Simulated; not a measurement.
HAT-CN (C18N12). Charge 0, multiplicity 1. Geometry r2SCAN-D4/def2-SVP, basis def2-TZVP.

```
run  HOMO (eV)  LUMO (eV)
  A      -7.98      -5.44
  B     -11.53      -3.00
  C      -8.38      -5.44
  D      -7.86      -5.25
  E      -9.26      -4.79
```

LC-ωPBE has ω = 0.4 bohr⁻¹. Single mean-field runs in def2-TZVP are fitted with def2-universal-jkfit.

The runs used BLYP, LC-ωPBE, PBE, PBE0, r2SCAN. Estimate which is which.

A PBE (0 % exact exchange); B LC-ωPBE (range-separated); C r2SCAN (0 % exact exchange); D BLYP (0 % exact exchange); E PBE0 (25 % exact exchange). Exact exchange lowers occupied and raises empty levels; among semilocal functionals meta-GGAs tend to open the gap a little, and such runs are hard to tell apart. The gap grows from 2.55 eV (PBE) to 8.53 eV (LC-ωPBE).

Cost: 5 timed runs behind this (inputs of 30 atoms) needed 3.7 to 5.5 s of wall time each (median 4.9 s), on one NVIDIA H100 GPU, with 4 threads of AMD EPYC 7R13. The hosts and some GPUs were shared with other jobs. The program was a development build.
